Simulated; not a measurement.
Reactions of C₄H₇B (`BC=C1CC1`).

Isolated molecules relaxed with PBE0-D4/def2-TZVP; ΔE leaves out vibrations. CCSD(T)/CBS adds triple-zeta CCSD(T) − MP2 to the extrapolated MP2 energy (def2 sets, frozen cores). This one scheme is used for every species. For Ge, Se outer-core shells are correlated without core-valence functions, which leaves a few kJ/mol of doubt a bond. Scalar relativity is left out up to krypton. One conformer a species, not always the lowest.

Question: Order these by ΔE at CCSD(T)/CBS, lowest first. (Best estimate.)
A. `BC=C1CC1` + `CC[SiH2]F` → `BC[SiH2]F` + `CC=C1CC1`
B. `BC=C1CC1` + H₂Se → `B[SeH]` + `C=C1CC1`
C. `BC=C1CC1` + `N[SiH2]CO` → `BN[SiH2]CO` + `C=C1CC1`
D. `BC=C1CC1` + `OBF` → `BOBF` + `C=C1CC1`
E. `BC=C1CC1` + `C=C[NH][GeH3]` → `B[N]([GeH3])C=C` + `C=C1CC1`

Answer: E (-117.9 kJ/mol), C (-101.8 kJ/mol), D (-81.6 kJ/mol), B (-62.4 kJ/mol), A (-5.5 kJ/mol).

Largest T1 diagnostic: 0.013, for `BOBF`.

Wall times of runs on species here: PBE0-D4/def2-TZVP vibrational analysis (9 runs), 4.5 s to 3.1 min each. They ran on 2 to 4 threads of various AMD EPYC and Arm Neoverse processors (where recorded), plus one NVIDIA H100 GPU for one of the runs. Some shared hosts and GPUs; development build.
